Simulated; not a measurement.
`O[SiH2][Si](O)(Cl)Cl` + `OCS` → `O[SiH2]OCS` + `O[SiH](Cl)Cl`  (cleavage of the Si–Si bond)

Calculated with an electronic-structure code (gas phase, PBE0-D4/def2-TZVP geometries, no zero-point term in ΔE). CBS: MP2 limit from def2 TZ/QZ plus the TZ coupled-cluster correction, frozen cores. This one scheme is used for every species. Functionals use def2-TZVPP. B3LYP here is the variant with VWN-RPA as its local correlation; programs differ in this. One conformer a species, not always the lowest.

Task: Is it downhill or uphill in electronic energy at CCSD(T)/CBS, and by how much? (Estimate.)

Result: Computed: Downhill: ΔE = -1.39 eV.

Task: What do these levels give: PBE-D4, PBE0-D4, ωB97X-V, ωB97M-V, B3LYP, HF/def2-TZVPP, SCS-MP2/def2-TZVPP, CCSD/def2-TZVPP, HF/def2-QZVPP, MP2/def2-QZVPP, HF/CBS(def2), MP2/CBS(def2)? (Estimate.)

Result: The calculation gave: PBE-D4 -1.16, PBE0-D4 -1.23, ωB97X-V -1.36, ωB97M-V -1.43, B3LYP -1.36, HF/def2-TZVPP -1.54, SCS-MP2/def2-TZVPP -1.50, CCSD/def2-TZVPP -1.43, HF/def2-QZVPP -1.56, MP2/def2-QZVPP -1.48, HF/CBS(def2) -1.56, MP2/CBS(def2) -1.47 eV.

Largest T1 diagnostic among the species: 0.012.

From PBE to PBE0 (25 % exact exchange), in def2-TZVPP and without D4, ΔE moves by −0.07 eV. In def2-TZVPP, CCSD(T) changes the Hartree–Fock value by +0.12 eV (the triples alone add +0.01 eV) and MP2 changes it by +0.05 eV.

Wall times of runs on species here (6 to 11 atoms): PBE-D4/def2-TZVPP single point (4 runs), 1.1 to 4.3 s each on 2 to 4 threads, plus one NVIDIA H100 GPU for one of the runs; CCSD(T)/def2-QZVPP single point, 1.9 min on one NVIDIA H100 GPU, with 2 threads. They ran on various AMD EPYC, Arm Neoverse and Intel Xeon processors (where recorded). Some hosts and some GPUs were shared with other jobs. The program was a development build.
